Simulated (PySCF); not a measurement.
Isomers of C5H12BN, from PySCF 2.14.0, PBE0-D3(BJ)/def2-SVP geometry optimisation, gas phase. One conformer each, no zero-point energy, no frequencies.

**Question.** Which isomer lies lowest at this level?
A. `[CH2:1]=[C:2]([CH3:3])[BH:4][N:5]([CH3:6])[CH3:7]` with C1–C2–B4–N5 -54°: A = 4776, B = 1489, C = 1284 MHz, dipole 1.61 D
B. `[CH3:1][BH:2][N:3]1[CH2:4][CH2:5][CH2:6][CH2:7]1` with C1–B2–N3–C4 180°, B2–N3–C4–C5 -155°, N3–C4–C5–C6 -37°, C4–C5–C6–C7 38°, C5–C6–C7–N3 -25°: A = 5729, B = 1784, C = 1449 MHz, dipole 2.05 D
C. `[CH2:1]=[CH:2][CH2:3][BH:4][N:5]([CH3:6])[CH3:7]` with C1–C2–C3–B4 -116°, C2–C3–B4–N5 87°: A = 4841, B = 1426, C = 1259 MHz, dipole 1.75 D
D. B(CNMe)Me3 (`C[N+]#[C-]->B(C)(C)C`): A = 3824, B = 1315, C = 1314 MHz, dipole 6.40 D
E. `[NH2:1][BH:2][CH:3]1[CH2:4][CH2:5][CH2:6][CH2:7]1` with N1–B2–C3–C4 122°, B2–C3–C4–C5 164°, C3–C4–C5–C6 -32°, C4–C5–C6–C7 9°, C5–C6–C7–C3 17°: A = 5935, B = 1535, C = 1340 MHz, dipole 1.92 D

**Answer.** E. That is `NBC1CCCC1`, 5.4 kcal/mol below the next.

```csv
SMILES,mapped SMILES,E (Eh),relative (kcal/mol),relative (kJ/mol),dipole (D)
NBC1CCCC1,[NH2:1][BH:2][CH:3]1[CH2:4][CH2:5][CH2:6][CH2:7]1,-276.88384,0.0,0.0,1.92
CBN1CCCC1,[CH3:1][BH:2][N:3]1[CH2:4][CH2:5][CH2:6][CH2:7]1,-276.87519,5.4,22.7,2.05
C=C(C)BN(C)C,[CH2:1]=[C:2]([CH3:3])[BH:4][N:5]([CH3:6])[CH3:7],-276.83776,28.9,121.0,1.61
C=CCBN(C)C,[CH2:1]=[CH:2][CH2:3][BH:4][N:5]([CH3:6])[CH3:7],-276.83428,31.1,130.1,1.75
C[N+]#[C-]->B(C)(C)C,–,-276.80820,47.5,198.6,6.40
```

Cost: 5 timed runs behind this (PBE0-D3(BJ)/def2-SVP geometry optimisation; inputs of 19 atoms) needed 66 s to 1.8 min of wall time each (median 82 s), on one thread of Arm Neoverse V1 or Arm Neoverse V2 (where recorded). Some hosts were shared, so the times are rough.
